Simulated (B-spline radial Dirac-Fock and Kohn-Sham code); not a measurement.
Auger decay of the M1 hole in No⁺

System: nobelium as No⁺ in the configuration 1s2 2s2 2p6 3s2 3p6 3d10 4s2 4p6 4d10 4f14 5s2 5p6 5d10 5f13 6s2 6p6 7s2 (not the ground configuration).

The run's input, task.json:

```json
{"items": [{
  "Z": 102,
  "q": 1,
  "cfg": [[1, 0, 2], [2, 0, 2], [2, 1, 6], [3, 0, 2], [3, 1, 6], [3, 2, 10], [4, 0, 2], [4, 1, 6], [4, 2, 10], [4, 3, 14], [5, 0, 2], [5, 1, 6], [5, 2, 10], [5, 3, 13], [6, 0, 2], [6, 1, 6], [7, 0, 2]],
  "A": 259,
  "rrms": 5.8989,
  "do": ["binding", "quiet", "decay"],
  "holes": ["K", "L1", "L2", "L3", "M1", "M2", "M3", "M4", "M5", "N1", "N2", "N3", "N4", "N5", "N6", "N7"]
}]}
```

Command: `python xray_run.py task.json out`

Level of theory: independent-particle radiative and Coulomb Auger rates from relativistic LDA hole-state orbitals, with Dirac-Fock energies; a radial atomic solver. Kinetic energies are configuration averages from the vacuum level; the two-hole energies are estimated from single-hole states.

```
transition  kinetic energy (eV)  width (meV)  share (%)
   M1-M3N2                 1.69         1040        4.9
   M1-M2O3                104.8          412        1.9
   M1-M3N3                431.9          532        2.5
   M1-M4N1                474.8          562        2.7
   M1-M5N1                760.9          747        3.5
   M1-M3N5                829.6          555        2.6
   M1-M3N6                    –         4280       20.3
   M1-M3N7                    –         5030       23.8
   M1-M3O7               1932.0          431        2.0
   M1-M5N7                    –          380        1.8
```

A dash stands for an energy that rests on an unreliable hole state.

Coster-Kronig rates are the weakest part of this model and often come out 1.5 to 2.5 times too large. The listed channels hold 66 % of the non-radiative rate. Summed by principal shells, of 21.1 eV in all: MMN 73.7 %, MMO 15.5 %, MNN 6.4 %, MNO 2.2 %, MMP 1.7 %, MNP 0.2 %.

Values without a named source are computed, but for edge energies of neutral atoms, which are taken from tables.
